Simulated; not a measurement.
A set of 12 reactions (redistribution), with CCSD(T)/CBS values in kJ/mol:

| reaction | ΔE |
| --- | --- |
| `[SiH3][BH][GeH2][Cl]` + `NC(=O)[SiH2]F` → `N[C](=O)[GeH2][Cl]` + `F[SiH2]B[SiH3]` | 16.8 |
| `[SiH3]C[S][GaH2]` + `O[SiH2][SiH3]` → `[SiH3][GaH2]` + `O[SiH2]SC[SiH3]` | 17.2 |
| `FC[BH][SnH3]` + `[OH][GeH2][F]` → `FBCF` + `[OH][GeH2][SnH3]` | -107.5 |
| `O[CH2][SnH3]` + `[NH2][In]([NH2])[OH]` → `O[CH2][SnH2][OH]` + `[NH2][InH][NH2]` | -0.2 |
| `[OH][SnH]([OH])[Br]` + `[SnH4]` → `[OH][SnH2][OH]` + `[Br][SnH3]` | 6.5 |
| `[CH3][SnH2][SiH2]N` + `C[SiH](F)Cl` → `[CH3][SnH2][SiH2]F` + `C[SiH](N)Cl` | -1.4 |
| `CBNBN` + `OC[SiH2][SeH]` → `NB[SiH2][SeH]` + `CBNCO` | 106.8 |
| `[CH3][Al-]1([F])[O]C(C(F)(F)F)=CC(C(F)(F)F)=[O+]1` + `OC[BH][AlH2]` → `[OH][Al-]1([F])[O]C(C(F)(F)F)=CC(C(F)(F)F)=[O+]1` + `CC[BH][AlH2]` | -184.5 |
| `[SiH3]OB(S)S` + `[OH][Al]([F])[O][SiH3]` → `[SiH3]OB(S)O[SiH3]` + `[OH][Al]([F])[SH]` | -11.1 |
| `N[SiH2][SiH2]N` + `FC1OB1Cl` → `N[SiH2][SiH2]Cl` + `NB1OC1F` | -86.2 |
| `[OH][AlH][SiH2][SeH]` + `FCN[SiH3]` → `[OH][AlH][CH2]N[SiH3]` + `F[SiH2][SeH]` | -163.3 |
| `[CH3][W](=[S])(=[S])[Cl]` + `[NH2][Ga]([F])[SH]` → `[CH3][W]([NH2])(=[S])=[S]` + `[F][Ga]([SH])[Cl]` | -27.3 |

Isolated molecules relaxed with PBE0-D4/def2-TZVP; ΔE leaves out vibrations. CCSD(T)/CBS adds triple-zeta CCSD(T) − MP2 to the extrapolated MP2 energy (def2 sets, frozen cores). DFT in def2-TZVPP. B3LYP here is the variant with VWN-RPA as its local correlation; programs differ in this. def2 core potentials past Kr. For Br, Ga, Ge, In, Se, Sn, W outer-core shells are correlated without core-valence functions, which leaves a few kJ/mol of doubt a bond. Scalar relativity is left out up to krypton. Each species was taken in one conformer, which may not be the lowest.

(1) Give the mean, mean absolute and largest difference (level minus CCSD(T)/CBS, kJ/mol) for: r2SCAN-D4, PBE0-D4, B3LYP-D4, ωB97X-V, ωB97M-V, PBE, r2SCAN, PBE0, MP2/def2-TZVPP, CCSD/def2-TZVPP, CCSD(T)/def2-TZVPP, HF/def2-QZVPP, SCS-MP2/def2-QZVPP, MP2/CBS(def2). (Estimate.)

The largest T1 diagnostic in the set is 0.022, for `[CH3][W](=[S])(=[S])[Cl]` (customary mark 0.02).

CCSD(T)/CBS is a level of theory with its own doubt, and the functionals carry their triple-zeta basis error, so these figures describe this set and don't rank the functionals.

Answers

(1) The calculation gave: 
```
             level  mean  mean absolute  largest
         r2SCAN-D4   0.1            3.6      8.3
           PBE0-D4  -0.4            6.0     19.6
          B3LYP-D4  -0.6            4.1     11.6
           ωB97X-V  -0.5            4.7     12.7
           ωB97M-V  -1.7            3.7     -9.5
               PBE   1.7            7.9     27.6
            r2SCAN   0.2            3.6      9.0
              PBE0  -0.2            6.0     21.4
    MP2/def2-TZVPP   1.6            4.3     13.6
   CCSD/def2-TZVPP  -0.1            2.0     -7.1
CCSD(T)/def2-TZVPP   0.9            2.6      6.7
     HF/def2-QZVPP  -3.2            6.9    -17.8
SCS-MP2/def2-QZVPP   0.8            3.6     10.5
     MP2/CBS(def2)   0.7            4.6     17.5
```

Wall-clock times of runs on species here (5 to 20 atoms): PBE0-D4/def2-TZVPP single point (48 runs), 0.6 to 13 s each on 2 to 11 threads, plus one NVIDIA H100 GPU for 3 of the runs; r2SCAN-D4/def2-TZVPP single point (48 runs), 1.1 to 16 s each on 2 to 11 threads, plus one NVIDIA H100 GPU for 3 of the runs; B97M-V/def2-TZVPP single point (36 runs), 2.1 to 22 s each on 2 to 11 threads, plus one NVIDIA H100 GPU for 2 of the runs; wB97M-V/def2-TZVPP single point (48 runs), 3.3 to 38 s each on 2 to 11 threads, plus one NVIDIA H100 GPU for 3 of the runs; PBE0-D4/def2-TZVP relaxation (48 runs), 2.6 s to 8.1 min each on 2 to 11 threads, plus one NVIDIA H100 GPU for 7 of the runs; PBE0-D4/def2-TZVP vibrational analysis (33 runs), 22 s to 7.2 min each on 2 to 4 threads, plus one NVIDIA H100 GPU for 2 of the runs. They ran on various AMD EPYC, Arm Neoverse and Intel Xeon processors (where recorded). Some hosts and some GPUs were shared, so the times are rough. The program was a development build.
